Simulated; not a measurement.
OTa, doublet (typed; the unrestricted solution is spin-contaminated), geometry from GFN2-xTB (such geometries of metal compounds can be far from the true shape) (core potentials on Ta).

The input:
Input:
```yaml
crystal:
  periodic: [false, false, false]
  atoms:
    - {symbol: Ta, position_ang: [-0.00000000, -0.00000000, -0.16990174]}
    - {symbol: O, position_ang: [0.00000000, 0.00000000, 1.55035337]}
basis:
  gaussian:
    orbitals: def2-SVP
hamiltonian:
  xc: pbe0
magnetization: {spin_polarized: true, initial_magnetization: 1}
```

**Question.** Estimate the <S^2> that PBE0/def2-SVP returns for this input.

**Answer.** 1.060

**Question.** Estimate the number of basis functions that PBE0/def2-SVP returns for this input.

**Answer.** 46
